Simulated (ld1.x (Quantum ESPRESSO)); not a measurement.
**Hf (Z = 72): excitation energies, all-electron against ultrasoft**

ld1.x (Quantum ESPRESSO) 7.5 input, shortened:

```
&input
   title='Hf', zed=72., rel=1, dft='PBE', iswitch=3,
   config='[Xe] 4f14 5d2 6s1 6p1'
 /
 &inputp
   pseudotype=3, tm=.true., lloc=-1, rcloc=1.75,
   nlcc=.true., new_core_ps=.true., rcore=2.20,
   which_augfun='PSQ', rmatch_augfun_nc=.true.
 /
6
6S  1  0   1.00   0.00  2.65  3.15  0.0
6S  1  0   0.00   3.10  2.65  3.15  0.0
5P  2  1   6.00   0.00  2.05  2.25  0.0
6P  3  1   1.00   0.00  2.05  2.25  0.0
5D  3  2   2.00   0.00  1.60  2.25  0.0
5D  3  2   0.00   4.45  1.60  2.25  0.0
 &test
   configts(1)='5p6 5d2 6s1 6p1'
 /
```

Energies are relative to the spin-unpolarised reference configuration 5p6 5d2 6s1 6p1; without spin polarisation the order of configurations can differ from experiment. Not all tests gave a result: test run stopped at test 6 of 7 (negative rho).

Its overlap operator is not positive definite in a basis up to 400 Ry (lowest eigenvalue p -0.26), so the file is unfit for use: the generalised eigenproblem breaks down once the basis is large enough, and its test numbers describe a broken file.

```
valence configuration  charge  ΔE all-electron (eV)  error AE − PS (meV)
      5p6 5d2 6s2 6p0       0                -3.826                  -12
      5p6 5d2 6s1 6p0      +1                 4.150                  -10
      5p6 5d2 6s0 6p0      +2                18.330                  -17
      5p6 5d2 6s0 6p1      +1                 8.829                 -9.5
      5p6 5d1 6s0 6p0      +3                40.124                  -42
```

Note: ghost state, extra bound levels that the all-electron valence spectrum of the same l lacks: s at -367.8 eV (p not tested). A true bound ghost makes a file unfit for plane-wave use.

Timing: the run behind this took 1.6 s on one thread (processor not recorded).
